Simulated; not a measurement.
Results of a calculation; reference values are marked as such.
All-electron atom: I+ in [Kr] 4d9 5s2 5p4 6p1 (not the ground configuration). Level of theory: scalar-relativistic Kohn-Sham, r2SCAN, spin-polarised, spherical densities, finite nucleus; open shells are filled with parallel spins first (spin-orbit coupling, left out, can overturn this in heavy ions); meta-GGA in the generalised Kohn-Sham scheme; Fermi nuclear charge, rms radius 4.75 fm (a radial shooting solver on a logarithmic mesh with Libxc functionals).

Unscreened Slater integrals over Kohn-Sham orbitals (cm^-1). They are taken over the spin-up orbitals. Empty in this configuration: 6s.

| integral | value |
|---|---|
| F0(6p,6p) | 34056 |
| F2(6p,6p) | 19262 |
| F0(6p,5p) | 42331 |
| F2(6p,5p) | 9840.5 |
| G0(6p,5p) | 1774.2 |
| G2(6p,5p) | 2397.0 |
| F0(6p,5s) | 42855 |
| G1(6p,5s) | 2888.2 |
| F0(6p,4d) | 44445 |
| F2(6p,4d) | 4001.9 |
| G1(6p,4d) | 907.13 |
| G3(6p,4d) | 903.27 |
| F0(6p,6s) | 36619 |
| G1(6p,6s) | 23741 |
| F0(5p,5p) | 93095 |
| F2(5p,5p) | 50520 |
| F0(5p,5s) | 99455 |
| G1(5p,5s) | 66703 |
| F0(5p,4d) | 115960 |
| F2(5p,4d) | 33080 |
| G1(5p,4d) | 10170 |
| G3(5p,4d) | 9570.2 |
| F0(5p,6s) | 49841 |
| G1(5p,6s) | 3761.9 |
| F0(5s,5s) | 107790 |
| F0(5s,4d) | 131410 |
| G2(5s,4d) | 15881 |
| F0(5s,6s) | 50623 |
| G0(5s,6s) | 2121.4 |
| F0(4d,4d) | 219570 |
| F2(4d,4d) | 111600 |
| F4(4d,4d) | 74260 |
| F0(4d,6s) | 53118 |
| G2(4d,6s) | 1498.8 |
| F0(6s,6s) | 40382 |

Derived for the open shells (J is the average intra-shell exchange parameter used in DFT+U). 4d: Racah B = F2/49 - 5 F4/441 = 1436 cm^-1, C = 35 F4/441 = 5894 cm^-1, C/B = 4.11, F4/F2 = 0.665, J = (F2 + F4)/14 = 13280 cm^-1. 5p: J = F2/5 = 10100 cm^-1. 6p: J = F2/5 = 3852 cm^-1.

The calculation behind this took 0.31 s of wall time on one thread (processor not recorded).
